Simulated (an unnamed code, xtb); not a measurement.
One start, two levels: B5, start arrangement: trapezoid.

```xyz
5

B      0.6325    -1.3131     0.9641
B     -0.7745    -0.4587     0.7829
B      0.5453    -0.0989    -0.1504
B     -0.8616     0.7555    -0.3316
B      0.4582     1.1152    -1.2649
```
Charge 0, spin multiplicity 2.

With GFN2-xTB in xtb the first stationary point (minimum) lies 36.1 kcal/mol below the start; the atoms rearrange to a network that is planar, 5 bonds (5 B with 2 neighbours); point group C2v.

Q: What does PBE0-D3(BJ)/def2-TZVP, unrestricted (unnamed code) give from the same start?

A: A different structure: the first stationary point (minimum) lies 16.9 kcal/mol below the start; the network of the start is kept, and the end is planar, 7 bonds (2 B with 2 neighbours, 2 B with 3 neighbours, 1 B with 4 neighbours); point group C2v.
Bonds (Å): B1–B2 1.565, B1–B3 1.585, B2–B3 1.818, B2–B4 1.554, B3–B4 1.818, B3–B5 1.585, B4–B5 1.565; angles (°): B2–B1–B3 70.5, B1–B2–B3 55.3, B1–B2–B4 120.0, B3–B2–B4 64.7, B1–B3–B2 54.2, B1–B3–B4 104.8, B1–B3–B5 159.1, B2–B3–B4 50.6, B2–B3–B5 104.8, B4–B3–B5 54.2, B2–B4–B3 64.7, B2–B4–B5 120.0, B3–B4–B5 55.3, B3–B5–B4 70.5. The multiplicity was held at 2; other spin states were not compared, and one may lie lower.
GFN2-xTB: This xTB method has no spin polarisation; the multiplicity only sets the occupations.
PBE0-D3(BJ): <S²> is 0.96 against 0.75 for a pure state. Bonds are judged by distance (1.2 times the sum of covalent radii, 1.32 for bridging hydrogen, 1.5 where pieces are held stiffly; atoms across a flat four-ring of two O, N, S or halogen bridges, and doubly bridged s-block atoms, are not joined).
